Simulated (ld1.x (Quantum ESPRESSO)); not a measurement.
What one change does to a pseudopotential (At, TM)

ld1.x (Quantum ESPRESSO) 7.5 input, shortened:

```
&input
   title='At', zed=85., rel=0, dft='PBE', iswitch=3,
   config='[Xe] 4f14 5d10 6s2 6p5 6d-2'
 /
 &inputp
   pseudotype=2, tm=.true., lloc=0,
   nlcc=.true.
 /
3
6P  2  1   5.00   0.00  2.45  2.45  0.0
6D  3  2  -2.00   0.05  2.20  2.20  0.0
6S  1  0   2.00   0.00  1.70  1.70  0.0
 &test
   configts(1)='6s2 6p5'
 /
```

All-electron outer shells of the reference configuration (PBE, non-relativistic, ld1.x):

```tsv
shell	level (eV)	outermost node (bohr)	outermost maximum (bohr)
5p	-109.59	0.48	0.86
5d	-44.65	0.49	0.96
6s	-15.01	1.04	1.93
6p	-6.80	1.12	2.24
```

Change: core correction a·sin(br)/r model core inside 2.10 bohr.

Cutoffs: the cutoffs (Ry, on a coarse ladder) from which the occupation-weighted sum of valence levels, in a spherical-Bessel basis at the reference potential, stays within 10 and 1 mRy of its value at 400 Ry; they do not see the model core or the augmentation charge, which bear on the density cutoff. Errors are all-electron minus pseudo energies relative to the spin-unpolarised reference configuration.

Problem. How do hardness, ghosts and transferability respond?

Solution. The potential gets neither clearly harder nor softer (40 Ry and 80 Ry → 40 Ry and 80 Ry); both files keep a bound ghost (d); of the 7 tests that both files solve, the error grows in 3 and shrinks in 1 by more than 15 % and 0.3 meV (median size 7.3 → 6.2 meV). The default core radius of the base comes out at 1.62 bohr. A wider model core is smoother and lowers the density cutoff, which this test does not measure.

| quantity | base | changed |
| --- | --- | --- |
| cutoff, loose | 40 Ry | 40 Ry |
| cutoff, tight | 80 Ry | 80 Ry |
| bound ghosts | d | d |
| error for 6s2 6p4, meV [ΔE 10.55 eV] | -0.4 | -2.4 |
| error for 6s2 6p3, meV [ΔE 29.14 eV] | -7.3 | -19 |
| error for 6s2 6p2, meV [ΔE 56.42 eV] | -35 | -70 |
| error for 6s1 6p6, meV [ΔE 8.28 eV] | -8.5 | -6.2 |
| error for 6s2 6p5.3, meV [ΔE -1.72 eV] | +0.1 | 0.0 |
| error for 6s1 6p5, meV [ΔE 19.29 eV] | -11 | -11 |
| error for 6s2 6p4.5, meV [ΔE 4.32 eV] | +0.1 | -0.3 |
| s: phases at 2.65 bohr within 0.05 rad from the reference energy up to (Ry; the scan ends near 5) | 1.6 | 1.6 |
| p: phases at 2.65 bohr within 0.05 rad from the reference energy up to (Ry; the scan ends near 5) | 3.5 | 3.5 |
| d: phases at 2.65 bohr within 0.05 rad from the reference energy up to (Ry; the scan ends near 5) | 0.8 | 0.8 |

 A true bound ghost makes a file unfit for plane-wave use even where its test errors are small: the radial tests pick states by their node count and pass the ghost by.

Of two timed runs behind this, the shorter took 1.1 s of wall time and the longer 1.8 s, on one thread (processor not recorded).
